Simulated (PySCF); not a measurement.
# Substituent effects on chemical shifts

Parent skeleton `[CH2:1]=[C:2]([SiH3:3])[CH:4]=[O:5]`; one hydrogen on atom 3 is replaced by X. Hydrogens on one atom are averaged.

No relativistic terms, single conformer, rapidly exchanging positions averaged, isolated molecule. PBE0/pcSseg-1 with gauge-including orbitals; structure optimised with GFN2-xTB; PySCF 2.14.0 with density-fitted response routines.

Chemical shifts δ = σref − σ; ¹³C (186.93 ppm), ²⁹Si (349.16 ppm), ¹H (31.72 ppm) against TMS; H2O for ¹⁷O (336.08 ppm), all at this level.

Parent (X = H): C1 155.4, C2 155.3, Si3 -76.3, C4 202.0, O5 699.8, H(C1) 7.12, H(Si3) 4.14, H(C4) 9.87 ppm. Effects are Δδ = δ(X) − δ(H), positive for deshielding.

(1) Give Δδ (ppm) for X = cPent, F, COOH, CH2F, 2-furyl, SCH3, NH2, SSiH3, nPr.

(2) Which position responds most, and to which substituents?

Results:

(1) 
| X | SMILES | C1 | C2 | Si3 | C4 | O5 | H(C1) | H(Si3) | H(C4) |
| --- | --- | --- | --- | --- | --- | --- | --- | --- | --- |
| cPent | C=C(C=O)[SiH2]C1CCCC1 | -1.3 | +2.3 | +32.7 | +0.7 | -7.3 | -0.11 | +0.27 | -0.03 |
| F | C=C(C=O)[SiH2]F | +1.8 | +0.8 | +69.6 | +1.4 | -17.3 | +0.08 | +1.34 | -0.10 |
| COOH | C=C(C=O)[SiH2]C(=O)O | +0.6 | +0.9 | +13.8 | +0.5 | -7.4 | +0.06 | +0.46 | -0.07 |
| CH2F | C=C(C=O)[SiH2]CF | +0.7 | +0.9 | +27.1 | +0.9 | -4.7 | +0.01 | +0.39 | -0.10 |
| 2-furyl | C=C(C=O)[SiH2]c1ccco1 | +1.6 | +0.5 | +11.3 | +0.6 | -13.0 | -0.10 | +0.90 | +0.04 |
| SCH3 | C=C(C=O)[SiH2]SC | -0.5 | +3.9 | +47.9 | +2.4 | -12.4 | -0.11 | +0.74 | +0.04 |
| NH2 | C=C(C=O)[SiH2]N | -0.7 | +2.4 | +30.5 | +0.8 | -11.9 | -0.07 | +1.01 | +0.02 |
| SSiH3 | C=C(C=O)[SiH2]S[SiH3] | +2.5 | -1.4 | +39.4 | +0.3 | -18.2 | +0.21 | +1.00 | +0.03 |
| nPr | C=C(C=O)[SiH2]CCC | -1.8 | +2.5 | +24.0 | +0.5 | -6.1 | -0.19 | +0.39 | +0.00 |

(2) Si3: from +11.3 ppm with 2-furyl to +69.6 ppm with F.

Unscaled 17O shifts of doubly bonded oxygen tend to come out too high, by tens of ppm or more. Experimental scales use liquid or dissolved standards, which lie at an offset from isolated H2O (liquid H2O: subtract about 36 ppm).

Time and hardware: 10 timed runs behind this (PBE0/pcSseg-1 NMR shielding; inputs of 11 to 24 atoms) needed 10 s to 1.8 min of wall time each (median 45 s), on one thread of various Arm Neoverse and Intel Xeon processors. The hosts were shared, so the times are rough.
